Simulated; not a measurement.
Os3+, configuration [Xe] 4f14 5d5. Calculated with a radial shooting solver on a logarithmic mesh with Libxc functionals: scalar-relativistic Kohn-Sham, BLYP, spin-polarised, spherical densities, point nucleus; open shells are filled with parallel spins first (spin-orbit coupling, left out, can overturn this in heavy ions).

Local quantities along the radius. ELF = 1/(1 + alpha^2) is the electron localisation function; alpha = (tau - tau_W)/tau_unif compares the Pauli kinetic energy density with that of the uniform gas (summed over spins). tau is taken from the large components.

```
   r/bohr * ELF (the largest magnitude, 0.999, reaches the edge; | marks zero)
0.0008907 |                                                      *
 0.001198 |                                                      *
  0.00161 |                                                      *
 0.002165 |                                                      *
 0.002934 |                                                      *
 0.003944 |                                                      *
 0.005303 |                                                      *
  0.00713 |                                                     *
 0.009585 |                                                    *
  0.01289 |                                               *
  0.01733 |                                *
   0.0233 |                  *
  0.03132 |                     *
  0.04245 |                                   *
  0.05707 |                                       *
  0.07673 |                           *
   0.1032 |                   *
   0.1387 |                                  *
   0.1865 |                                     *
   0.2507 |                *
   0.3371 |                          *
   0.4532 |                                      *
   0.6142 |                          *
   0.8257 |                  *
     1.11 |                                 *
    1.493 |                                 *
    2.007 |                    *
    2.698 |      *
    3.627 |*
    4.877 *
```

On this mesh the ELF has minima near r = 0.027, 0.10, 0.29, 0.83 bohr, which separate the shells, and maxima near 0.057 (0.74), 0.16 (0.72), 0.45 (0.71), 1.3 (0.66).

The run behind this took 0.34 s on one thread (processor not recorded).
